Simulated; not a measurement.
Gas-phase electronic energies from the program, PBE0-D4/def2-TZVP geometries. CBS: MP2 limit from def2 TZ/QZ plus the TZ coupled-cluster correction, frozen cores. This one scheme is used for every species. DFT in def2-TZVPP. One conformer a species, not always the lowest.

Consider the formal exchange of groups at the Si–P bond: `P[SiH]1CS1` + `NS` → `N[SiH]1CS1` + `PS`.

(1) Is it downhill or uphill in electronic energy at CCSD(T)/CBS, and by how much? (Best estimate.)

(2) What do these levels give: revPBE-D4, ωB97M-V, B2PLYP, r2SCAN, r2SCAN0, LC-ωPBE, HF/def2-SVP, MP2/def2-SVP, SCS-MP2/def2-TZVPP, SCS-MP2/def2-QZVPP, HF/CBS(def2), CCSD/CBS(def2)? (An estimate is asked.)

Largest T1 diagnostic among the species: 0.013.

Results:

(1) The calculation gave: Downhill: ΔE = -1.49 eV.

(2) Computed: revPBE-D4 -1.31, ωB97M-V -1.49, B2PLYP -1.50, r2SCAN -1.47, r2SCAN0 -1.50, LC-ωPBE -1.44, HF/def2-SVP -1.56, MP2/def2-SVP -1.41, SCS-MP2/def2-TZVPP -1.53, SCS-MP2/def2-QZVPP -1.55, HF/CBS(def2) -1.64, CCSD/CBS(def2) -1.52 eV.

Leaving LDA and LC-ωPBE aside and taking each functional with its dispersion term where it has one, the values, not all of them listed here, spread over 0.22 eV, from BHLYP-D4 to revPBE-D4. At CCSD(T), def2-SVP lies +0.15 eV from the extrapolated value and def2-TZVPP +0.03 eV. From PBE to PBE0 (25 % exact exchange), in def2-TZVPP and without D4, ΔE moves by −0.07 eV.

Wall-clock times of runs on species here (5 to 9 atoms): revPBE-D4/def2-TZVPP single point (4 runs), 0.55 to 3.7 s each; PBE0-D4/def2-TZVPP single point (4 runs), 0.65 to 6 s each; PBE0-D4/def2-TZVP relaxation (4 runs), 5.5 to 53 s each; PBE0-D4/def2-TZVP vibrational analysis (4 runs), 9 s to 3.3 min each. They ran on 2 threads of AMD EPYC 7R13 or Arm Neoverse V1. The hosts were shared, so the times are rough. The program was a development build.
